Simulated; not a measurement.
`N[CH]([AlH2])[SiH3]` + H–F → `F[CH]([AlH2])[SiH3]` + NH₃  (substitution at a C–N bond)

Computed with an electronic-structure code on PBE0-D4/def2-TZVP structures; ΔE is electronic, products minus reactants. CCSD(T)/CBS is the MP2 limit (def2-TZVPP, def2-QZVPP) plus CCSD(T) − MP2 in def2-TZVPP, frozen cores. This one scheme is used for every species. Each species was taken in one conformer, which may not be the lowest.

```csv
species,HF/def2-TZVPP energy (Eh)
`N[CH]([AlH2])[SiH3]`,-627.84738
H–F,-100.06520
`F[CH]([AlH2])[SiH3]`,-671.68794
NH₃,-56.22104
```

Q: Work out ΔE.

A: ΔE = (-671.68794) + (-56.22104) − (-627.84738) − (-100.06520) = 0.00360 Eh = +0.10 eV. CCSD(T)/CBS gives +0.31 eV.

Largest T1 diagnostic among the species: 0.012.

In def2-TZVPP, CCSD(T) changes the Hartree–Fock value by +0.20 eV (the triples alone add +0.02 eV) and MP2 changes it by +0.31 eV. From PBE to PBE0 (25 % exact exchange), in def2-TZVPP and without D4, ΔE moves by +0.07 eV.

Wall-clock times of runs on species here: CCSD(T)/def2-TZVPP single point (4 runs), 0.25 s to 1.9 min each. They ran on 2 to 4 threads of AMD EPYC 7R13 or Arm Neoverse V1 (where recorded). Some shared hosts; development build.
